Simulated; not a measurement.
Reactions of Cl2H5NO2Si2 (`O[SiH](O)N[SiH](Cl)Cl`).

Program: an electronic-structure code. Geometries: PBE0-D4/def2-TZVP. ΔE: electronic, gas phase. CBS: MP2 limit from def2 TZ/QZ plus the TZ coupled-cluster correction, frozen cores. This one scheme is used for every species. DFT in def2-TZVPP. Each species was taken in one conformer, which may not be the lowest.

| reaction | MP2/CBS(def2) (eV) | CCSD/CBS(def2) (eV) | PBE0-D4 (eV) | CCSD(T)/CBS(def2) (eV) |
| --- | --- | --- | --- | --- |
| `O[SiH](O)N[SiH](Cl)Cl` + `CC(C)C(C)O` → `O[SiH](O)N[SiH](O)Cl` + `CC(C)C(C)Cl` | -0.46 | -0.41 | -0.36 | -0.43 |
| `O[SiH](O)N[SiH](Cl)Cl` + `C[SiH](O)F` → `O[SiH](O)C[SiH](O)F` + `N[SiH](Cl)Cl` | 0.48 | 0.50 | 0.40 | 0.47 |
| `O[SiH](O)N[SiH](Cl)Cl` + `O[SiH2]O` → `O[SiH2]O[SiH](O)O` + `N[SiH](Cl)Cl` | -0.59 | -0.62 | -0.57 | -0.60 |
| `O[SiH](O)N[SiH](Cl)Cl` + `O[Si](F)(F)F` → `O[SiH](O)O[Si](F)(F)F` + `N[SiH](Cl)Cl` | -0.58 | -0.63 | -0.57 | -0.60 |
| `O[SiH](O)N[SiH](Cl)Cl` + `CNBCl` → `O[SiH](O)N[SiH2]Cl` + `CNB(Cl)Cl` | 0.29 | 0.30 | 0.25 | 0.28 |
| `O[SiH](O)N[SiH](Cl)Cl` + `C[SiH](F)S` → `C[SiH](F)S[SiH](O)O` + `N[SiH](Cl)Cl` | -0.04 | 0.04 | -0.08 | 0.01 |
| `O[SiH](O)N[SiH](Cl)Cl` + `N[SiH](O)Cl` → `O[SiH](O)N[SiH](O)Cl` + `N[SiH](Cl)Cl` | -0.04 | -0.05 | -0.07 | -0.05 |
| `O[SiH](O)N[SiH](Cl)Cl` + `N[SiH](F)F` → `F[SiH](F)N[SiH](Cl)Cl` + `N[SiH](O)O` | 0.07 | 0.07 | 0.08 | 0.07 |
| `O[SiH](O)N[SiH](Cl)Cl` + `O[SiH](F)C[SiH3]` → `O[SiH](O)C[SiH](O)F` + `[SiH3]N[SiH](Cl)Cl` | -0.08 | -0.06 | -0.09 | -0.07 |

Largest T1 diagnostic: 0.012, for `C[SiH](F)S[SiH](O)O`.

Wall-clock times of runs on species here (6 to 18 atoms): PBE0-D4/def2-TZVPP single point (22 runs), 0.9 to 16 s each on 2 to 4 threads, plus one NVIDIA H100 GPU for 10 of the runs; PBE0-D4/def2-TZVP vibrational analysis (12 runs), 27 s to 2.9 min each on 2 to 4 threads, plus one NVIDIA H100 GPU for one of the runs. They ran on various AMD EPYC and Arm Neoverse processors (where recorded). Some hosts and some GPUs were shared with other jobs. The program was a development build.
